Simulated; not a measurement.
```yaml
crystal:
  periodic: [false, false, false]
  atoms:
    - {symbol: O, position_ang: [0.509722, -2.838111, 0.342536]}
    - {symbol: C, position_ang: [0.309427, -1.694422, 0.205920]}
    - {symbol: N, position_ang: [0.106554, -0.527675, 0.066674]}
    - {symbol: Ga, position_ang: [-0.227803, 1.257632, -0.152304]}
    - {symbol: H, position_ang: [-0.018906, 1.795781, -1.595319]}
    - {symbol: H, position_ang: [-0.678985, 2.006795, 1.132493]}
basis:
  gaussian: {orbitals: def2-TZVPD, fitting: {mean_field: def2-universal-jkfit}}
hamiltonian: {xc: {name: HF}}
correlation: {method: mp2, frozen_orbitals: {O: 0}}
accuracy: high
scf: {lower_state_search: off}
```

```sh
$ dft run in.yaml --threads 4 --pin off --events-out ev --progress --plain --max-ram 10444MiB
```

Output, abridged:

```
Functional definition: HF
Error: "frozen_orbitals" has no count for C
```

Question: What is wrong with this run?

Answer: Frozen orbitals are typed for one element alone, and the program wants a count for each. The program refused the input.
